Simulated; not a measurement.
Results of a calculation; reference values are marked as such.
Species: the americium ion Am2+. Configuration: [Xe] 4f14 5d10 5f7 6s1 6p6 7s1 (not the ground configuration).

Code: a radial shooting solver on a logarithmic mesh with Libxc functionals. Model: Dirac Kohn-Sham, PBEsol, spin-unpolarised, spherical densities, finite nucleus; open shells are shared between the two j in proportion to 2j + 1; Fermi nuclear charge, rms radius 5.9048 fm.

Energy parts (hartree):
part                       energy
total                 -30486.1799
kinetic                37941.2193
electron-nucleus      -79191.1839
Hartree                11263.9252
exchange-correlation    -500.1406

Orbitals (lengths in bohr, moments of r in powers of bohr):
orbital  occ.  eigenvalue (hartree)       <r^4>
1s1/2       2             -4595.783   1.654e-07
2s1/2       2             -869.5222  0.00002206
2p1/2       2             -840.5550  0.00001245
2p3/2       4             -675.4818  0.00002484
3s1/2       2             -222.2378   0.0007831
3p1/2       2             -208.7851   0.0006585
3p3/2       4             -170.4331    0.001088
3d3/2       4             -148.9361   0.0006826
3d5/2       6             -141.2925   0.0007866
4s1/2       2             -58.14107     0.01564
4p1/2       2             -51.96994     0.01575
4p3/2       4             -41.80594     0.02476
4d3/2       4             -31.93754     0.02547
4d5/2       6             -30.08728     0.02880
4f5/2       6             -17.09256     0.02901
4f7/2       8             -16.59706     0.03077
5s1/2       2             -13.58262      0.2707
5p1/2       2             -11.11729      0.3197
5p3/2       4              -8.61313      0.5086
5d3/2       4              -4.98524      0.8320
5d5/2       6              -4.61221      0.9553
6s1/2       1              -2.53162       6.420
6p1/2       2              -1.80393       10.17
6p3/2       4              -1.39150       18.09
5f5/2       3              -0.79010       7.654
5f7/2       4              -0.74449       8.740
7s1/2       1              -0.60489       211.1

The highest occupied level is 7s1/2 at -16.460 eV. The density falls to 0.001 e/bohr^3 at r = 4.29 bohr.

Timing: the run behind this took 0.19 s (wall time) on one thread (processor not recorded).
